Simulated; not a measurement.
Reactions of CH₆Al₂O (`[CH3][Al]([OH])[AlH2]`).

Program: an electronic-structure code. Geometries: PBE0-D4/def2-TZVP. ΔE: electronic, gas phase. CCSD(T)/CBS is the MP2 limit (def2-TZVPP, def2-QZVPP) plus CCSD(T) − MP2 in def2-TZVPP, frozen cores. This one scheme is used for every species. DFT in def2-TZVPP. Elements past krypton have def2 core potentials. For Br, Ga, I, Se, V outer-core shells are correlated without core-valence functions, which leaves a few kJ/mol of doubt a bond. Scalar relativity is left out up to krypton. Each species was taken in one conformer, which may not be the lowest. Close contacts that the SMILES don't draw, and that count in the energies: Ga···O 2.18 Å in `C=C(O)[Se][GaH2]`; Ga···O 2.10 Å in `[CH3][Al]([OH])[Se][GaH2]`.

```csv
reaction,CCSD(T)/CBS(def2) (kJ/mol)
`[CH3][Al]([OH])[AlH2]` + HBr → `[CH3][Al]([OH])[Br]` + `[AlH3]`,-174
`[CH3][Al]([OH])[AlH2]` + `[NH]=[V]([F])([F])[F]` → `C[N]=[V]([F])([F])[F]` + `[OH][AlH][AlH2]`,30
`[CH3][Al]([OH])[AlH2]` + `C=CCO` → `C=CC[O][AlH2]` + `[CH3][AlH][OH]`,-139
`[CH3][Al]([OH])[AlH2]` + HI → `[AlH2][I]` + `[CH3][AlH][OH]`,-163
`[CH3][Al]([OH])[AlH2]` + ethanol → `CC[O][AlH2]` + `[CH3][AlH][OH]`,?
`[CH3][Al]([OH])[AlH2]` + `O[SiH2][AlH2]` → `[AlH2][O][SiH2][AlH2]` + `[CH3][AlH][OH]`,?
`[CH3][Al]([OH])[AlH2]` + `O=C/C=C\O` → `[CH3][Al-]1([OH])[O]C=CC=[O+]1` + `[AlH3]`,?
`[CH3][Al]([OH])[AlH2]` + CH₄ → `[CH3][Al]([CH3])[OH]` + `[AlH3]`,6
`[CH3][Al]([OH])[AlH2]` + `C=C(O)[Se][GaH2]` → `[CH3][Al]([OH])[Se][GaH2]` + `C=[C](O)[AlH2]`,-208
`[CH3][Al]([OH])[AlH2]` + `CCCS` → `CCC[S][AlH2]` + `[CH3][AlH][OH]`,-119
```

**Question.** Fill in the missing values. (An estimate is asked.)

**Answer.** The calculation gave: `[CH3][Al]([OH])[AlH2]` + ethanol → `CC[O][AlH2]` + `[CH3][AlH][OH]`: -141.4 kJ/mol; `[CH3][Al]([OH])[AlH2]` + `O[SiH2][AlH2]` → `[AlH2][O][SiH2][AlH2]` + `[CH3][AlH][OH]`: -163.8 kJ/mol; `[CH3][Al]([OH])[AlH2]` + `O=C/C=C\O` → `[CH3][Al-]1([OH])[O]C=CC=[O+]1` + `[AlH3]`: -255.1 kJ/mol.

Largest T1 diagnostic: 0.029, for `[NH]=[V]([F])([F])[F]`, so its coupled-cluster energy is less sure.

Wall-clock times of runs on species here (2 to 15 atoms): PBE0-D4/def2-TZVPP single point (25 runs), 0.25 to 13 s each on 2 to 8 threads, plus one NVIDIA H100 GPU for 2 of the runs; PBE0-D4/def2-TZVP vibrational analysis (21 runs), 1.7 s to 4.7 min each on 2 to 8 threads, plus one NVIDIA H100 GPU for 2 of the runs. They ran on various AMD EPYC, Arm Neoverse and Intel Xeon processors (where recorded). Some hosts and some GPUs were shared, so the times are rough. The program was a development build.
